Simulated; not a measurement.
Q: Rn8+, configuration [Xe] 4f14 5d10. All-electron calculation, scalar-relativistic Kohn-Sham, r2SCAN, spin-unpolarised, spherical densities, finite nucleus; meta-GGA in the generalised Kohn-Sham scheme; Fermi nuclear charge, rms radius 5.6915 fm. Program: a radial shooting solver on a logarithmic mesh with Libxc functionals. Some entries of the table are withheld. Estimate them.

orbital,occ.,eigenvalue (eV),<r> (bohr),r(max) (bohr)
1s,2,-98774.69,0.01504,0.009126
2s,2,-18105.49,0.06324,0.05340
2p,6,(1),0.05800,0.04490
3s,2,-4532.108,0.1630,0.1506
3p,6,-3755.685,0.1659,0.1518
3d,10,-3008.967,0.1506,(2)
4s,2,-1167.196,0.3565,0.3374
4p,6,-911.9022,0.3811,0.3574
4d,10,-629.6264,0.3983,0.3620
4f,14,-322.5552,0.4067,(3)
5s,2,-307.3219,0.7691,0.7203
5p,6,-232.4998,0.8650,0.7993
5d,10,-147.4511,1.034,0.9249

A: 
(1) 2p eigenvalue (eV): -15370.70
(2) 3d r(max) (bohr): 0.1240
(3) 4f r(max) (bohr): 0.3214

The calculation behind this took 0.11 s on one thread (processor not recorded).
